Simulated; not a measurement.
Effect of the nuclear size on the curium ion Cm66+, [Ar] 3d10 4s2. All-electron calculation, Dirac Kohn-Sham, BLYP, spin-unpolarised, spherical densities, finite nucleus; Fermi nuclear charge, rms radius 5.8153 fm. Program: a radial shooting solver on a logarithmic mesh with Libxc functionals. The rms radius is varied about that value; shifts are against it.

rms radius (fm)  total energy shift (eV)  density at nucleus (e/bohr^3)  1s1/2 shift (meV)  2s1/2 shift (meV)  3s1/2 shift (meV)  3p1/2 shift (meV)  4s1/2 shift (meV)  4p1/2 (empty) shift (meV)  5s1/2 (empty) shift (meV)
4.6929                              -192                       9.93e+06             -73300             -13000              -3200               -291              -1130                       -105                       -524
5.4722                             -60.3                      9.018e+06             -23000              -4070              -1010              -91.7               -354                      -33.2                       -165
5.8153                                 0                      8.681e+06              0.000              0.000              0.000              0.000              0.000                      0.000                      0.000
6.3678                             100.0                        8.2e+06              38200               6750               1670                153                586                       55.2                        273
6.8272                               186                      7.848e+06              70900              12500               3090                284               1090                        103                        506

Slopes of the eigenvalues against <r^2> in GHz/fm^2, as finite differences over the two radii next to the reference (eigenvalue slopes, not the field-shift constants of lines): 1s1/2 1400000, 2s1/2 247000, 3s1/2 60900, 3p1/2 5570, 4s1/2 21400, 4p1/2 (empty) 2020, 5s1/2 (empty) 9980.

Run times: 5 timed runs behind this took 0.06 s of wall time each, on one thread (processor not recorded).
